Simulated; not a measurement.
## Two structures, one formula

The two ends of one reaction step of CH5BCl2O, singlet (PBE0-D4/def2-TZVP).

A:

| atom | x (Å) | y (Å) | z (Å) |
| --- | --- | --- | --- |
| B1 | -0.3848 | -0.1031 | -0.2841 |
| O2 | 0.9738 | 0.6735 | -0.8934 |
| Cl3 | -0.4541 | -1.5898 | -1.3644 |
| Cl4 | -1.6957 | 1.1277 | -0.6702 |
| H5 | 1.2825 | 0.1154 | -1.6246 |
| C6 | -0.1307 | -0.3766 | 1.2408 |
| H7 | 0.6461 | 1.5044 | -1.2725 |
| H8 | 0.7390 | -1.0204 | 1.3962 |
| H9 | -0.9965 | -0.8829 | 1.6743 |
| H10 | 0.0206 | 0.5518 | 1.7979 |

B:

B1  (-0.851, 0.525, -1.482)
O2  (0.364, 0.959, -1.846)
Cl3  (-1.395, -1.106, -1.866)
Cl4  (-1.910, 1.611, -0.619)
H5  (1.133, 0.253, 1.008)
C6  (0.582, -0.457, 1.625)
H7  (0.881, 0.297, -2.315)
H8  (1.238, -0.846, 2.403)
H9  (0.224, -1.283, 1.010)
H10  (-0.268, 0.047, 2.083)
(Å)

Basis: def2-TZVPP; cores frozen in the correlated methods. B3LYP uses VWN-RPA correlation.

Which structure is lower at CCSD(T), and by how much? (To be estimated.)

The calculation gives: B, by 22.60 kcal/mol (electronic energy, against the other). By their contacts, A is CH₅BCl₂O ([CH3][B]([OH2])([Cl])[Cl]) and B is a complex of BHCl₂O ([OH][B]([Cl])[Cl]) + CH₄.

All methods give the same order:

| method | E(B) − E(A) (kcal/mol) |
| --- | --- |
| SPW92 | -13.86 |
| PBE-D4 | -21.44 |
| BLYP-D4 | -25.79 |
| r2SCAN-D4 | -22.54 |
| B97M-V | -24.41 |
| PBE0-D4 | -20.73 |
| B3LYP-D4 | -25.01 |
| r2SCAN0-D4 | -21.66 |
| BHLYP-D4 | -24.70 |
| CAM-B3LYP-D4 | -23.81 |
| wB97X-V | -21.84 |
| wB97M-V | -21.47 |
| B2PLYP | -25.07 |
| PBE-QIDH | -20.56 |
| RPA on PBE | -23.78 |
| HF | -31.28 |
| MP2 | -21.45 |
| CCSD | -23.57 |
| CCSD(T) | -22.60 |

No T1 diagnostic of these runs exceeds 0.011.

Labels in which every atom is bracketed show which atoms are joined, not bond orders.

For scale, one of the runs: CCSD(T)/def2-TZVPP, 247 basis functions, launched by `dft run in.yaml --threads 4 --pin off --events-out ev --progress --plain --max-ram 9574MiB`. Time: 2.9 min of wall clock on 4 CPU threads of an Intel Xeon; the host was shared. Peak host memory: 5.1 GiB.
